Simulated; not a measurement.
All-electron atom: Ti I in [Ar] 3d2 4s2 (the NIST ground configuration).

Method: scalar-relativistic Kohn-Sham, exchange-only PBE, spin-polarised, spherical densities, finite nucleus; open shells are filled with parallel spins first; Fermi nuclear charge, rms radius 3.5921 fm; computed with a radial shooting solver on a logarithmic mesh with Libxc functionals.

Energy parts (eV):
part                  energy
total             -23203.498
kinetic            23420.065
electron-nucleus  -55207.438
Hartree             9700.947
exchange           -1117.072

Orbitals (lengths in bohr, moments of r in powers of bohr; <r^-3> diverges for s and p1/2):
[
 {"orbital": "1s down", "occ.": "1", "eigenvalue (eV)": "-4868.594", "<r^4>": "0.0001092", "<1/r>": "21.80", "<r^2>": "0.006513", "<r^-3>": "-"},
 {"orbital": "1s up", "occ.": "1", "eigenvalue (eV)": "-4868.583", "<r^4>": "0.0001092", "<1/r>": "21.80", "<r^2>": "0.006513", "<r^-3>": "-"},
 {"orbital": "2s up", "occ.": "1", "eigenvalue (eV)": "-535.9472", "<r^4>": "0.02757", "<1/r>": "4.544", "<r^2>": "0.1251", "<r^-3>": "-"},
 {"orbital": "2s down", "occ.": "1", "eigenvalue (eV)": "-535.3857", "<r^4>": "0.02745", "<1/r>": "4.548", "<r^2>": "0.1248", "<r^-3>": "-"},
 {"orbital": "2p up", "occ.": "3", "eigenvalue (eV)": "-443.3139", "<r^4>": "0.02225", "<1/r>": "4.448", "<r^2>": "0.1038", "<r^-3>": "264.5"},
 {"orbital": "2p down", "occ.": "3", "eigenvalue (eV)": "-442.8811", "<r^4>": "0.02212", "<1/r>": "4.452", "<r^2>": "0.1036", "<r^-3>": "264.9"},
 {"orbital": "3s up", "occ.": "1", "eigenvalue (eV)": "-62.3337", "<r^4>": "2.238", "<1/r>": "1.396", "<r^2>": "1.173", "<r^-3>": "-"},
 {"orbital": "3s down", "occ.": "1", "eigenvalue (eV)": "-60.3758", "<r^4>": "2.245", "<1/r>": "1.396", "<r^2>": "1.173", "<r^-3>": "-"},
 {"orbital": "3p up", "occ.": "3", "eigenvalue (eV)": "-38.6169", "<r^4>": "3.447", "<1/r>": "1.263", "<r^2>": "1.396", "<r^-3>": "30.39"},
 {"orbital": "3p down", "occ.": "3", "eigenvalue (eV)": "-36.6692", "<r^4>": "3.489", "<1/r>": "1.262", "<r^2>": "1.400", "<r^-3>": "30.34"},
 {"orbital": "4s up", "occ.": "1", "eigenvalue (eV)": "-4.1319", "<r^4>": "350.2", "<1/r>": "0.3744", "<r^2>": "14.24", "<r^-3>": "-"},
 {"orbital": "3d up", "occ.": "2", "eigenvalue (eV)": "-4.0997", "<r^4>": "36.60", "<1/r>": "0.8671", "<r^2>": "3.496", "<r^-3>": "1.926"},
 {"orbital": "4s down", "occ.": "1", "eigenvalue (eV)": "-3.4658", "<r^4>": "475.6", "<1/r>": "0.3484", "<r^2>": "16.39", "<r^-3>": "-"},
 {"orbital": "3d down", "occ.": "0", "eigenvalue (eV)": "-2.3901", "<r^4>": "70.61", "<1/r>": "0.8281", "<r^2>": "4.417", "<r^-3>": "1.796"},
 {"orbital": "4p up", "occ.": "0", "eigenvalue (eV)": "-1.1458", "<r^4>": "1986", "<1/r>": "0.2535", "<r^2>": "32.13", "<r^-3>": "1.166"},
 {"orbital": "4p down", "occ.": "0", "eigenvalue (eV)": "-0.9036", "<r^4>": "3204", "<1/r>": "0.2239", "<r^2>": "40.66", "<r^-3>": "0.8098"}
]

The highest occupied level is 4s down at -3.466 eV. For comparison, the ionisation energy in NIST's Atomic Spectra Database is 6.828 eV (measured). In exact Kohn-Sham theory the highest level is minus the ionisation energy, but local and semilocal functionals leave it too shallow, through self-interaction and a potential that decays too fast; potentials with the right tail come closer.

Cost: the run behind this took 0.28 s on one thread (processor not recorded).
